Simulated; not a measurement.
The numbers below are computed, except where a source is named.
All-electron atom: the technetium ion Tc2+ in [Kr] 4d4.75 5s0.25 (fractional occupations, a model configuration).

Code: a radial shooting solver on a logarithmic mesh with Libxc functionals. Model: scalar-relativistic Kohn-Sham, BLYP, spin-polarised, spherical densities, finite nucleus; open shells are filled with parallel spins first (spin-orbit coupling, left out, can overturn this in heavy ions); Fermi nuclear charge, rms radius 4.4112 fm.

Energy parts (eV):
part                       energy
total                 -116609.886
kinetic                120411.926
electron-nucleus      -280319.150
Hartree                 46793.624
exchange-correlation    -3496.286

Orbitals (lengths in bohr, moments of r in powers of bohr; <r^-3> diverges for s and p1/2; r(90%) holds 90 % of the orbital's charge):
orbital  occ.  eigenvalue (eV)     <r^2>  <r^-3>  r(90%)
1s down     1        -20888.79  0.001586       -  0.0614
1s up       1        -20888.79  0.001586       -  0.0614
2s up       1        -2994.937   0.02638       -   0.231
2s down     1        -2994.301   0.02638       -   0.231
2p up       3        -2682.536   0.02076    2770   0.212
2p down     3        -2682.056   0.02076    2771   0.212
3s up       1        -535.3512    0.1978       -   0.614
3s down     1        -535.0053    0.1977       -   0.613
3p up       3        -432.8646    0.2018   468.4   0.629
3p down     3        -432.4757    0.2017   468.0   0.629
3d up       5        -266.9601    0.1913   62.69   0.637
3d down     5        -266.3668    0.1910   62.66   0.636
4s up       1         -91.4988     1.268       -    1.54
4s down     1         -88.4141     1.258       -    1.53
4p up       3         -63.4891     1.566   70.11    1.73
4p down     3         -60.2172     1.562   71.32    1.73
4d up    4.75         -24.2636     3.021   5.321    2.50
4d down     0         -21.1303     3.254   5.144    2.62
5s up    0.25         -19.4138     8.597       -    3.99

The highest occupied level is 5s up at -19.414 eV. The configuration is held as typed, so some empty levels lie below it. The spin density at the nucleus is 1.959 e/bohr^3 (1s -0.022, 2s -1.115, 3s 0.594, 4s -2.879, 5s 5.381). Spin moment in Bohr magnetons: 5.

Run on one thread of a shared host, so times are rough (Arm Neoverse N1): 0.28 s of CPU time, 0.28 s wall, 18 iterations on 2254 mesh points.
